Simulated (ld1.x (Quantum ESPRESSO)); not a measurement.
Building the TM potential for radon (Rn) (LDA (PZ), fully relativistic).

radon, norm-conserving Troullier–Martins (Kleinman–Bylander form), made with ld1.x (Quantum ESPRESSO) 7.5 (LDA (PZ), fully relativistic). Core [Xe] 4f14 5d10, reference 6s2 6p6. Waves: 6s (bound): rc 1.35 bohr; 6p (bound): rc 2.15 bohr; 6d channel at -0.15 Ry: rc 1.65 bohr. Local part: the d channel. Core correction: Bessel-smoothed model core, default radius (core density twice the valence density).

Open shells are filled in proportion to 2j + 1 (rel_dist='average').

All-electron outer shells of the reference configuration (LDA (PZ), scalar-relativistic, ld1.x):

| shell | level (eV) | outermost node (bohr) | outermost maximum (bohr) |
| --- | --- | --- | --- |
| 5p | -127.86 | 0.45 | 0.81 |
| 5d | -46.39 | 0.48 | 0.94 |
| 6s | -22.17 | 0.90 | 1.64 |
| 6p | -7.90 | 1.04 | 2.06 |

What the tests gave:

```
Cutoffs needed           : 110 Ry and 200 Ry (the cutoffs (Ry, on a coarse ladder) from which the occupation-weighted sum of valence levels, in a spherical-Bessel basis at the reference potential, stays within 10 and 1 mRy of its value at 400 Ry)
Ghost test               : ghost states, extra bound levels that the all-electron valence spectrum of the same l lacks: s at -1482.1 eV, p1/2 at -644.7 eV, p3/2 at -644.1 eV; a true bound ghost makes a file unfit for plane-wave use (spherical-Bessel basis up to 400 Ry, 20 bohr box)
Largest excitation error : -200 meV (all-electron minus pseudo) for 6s2 6p2, out of 6 test configurations
```

Generation and tests took about 2.4 s on one core of a shared server CPU.
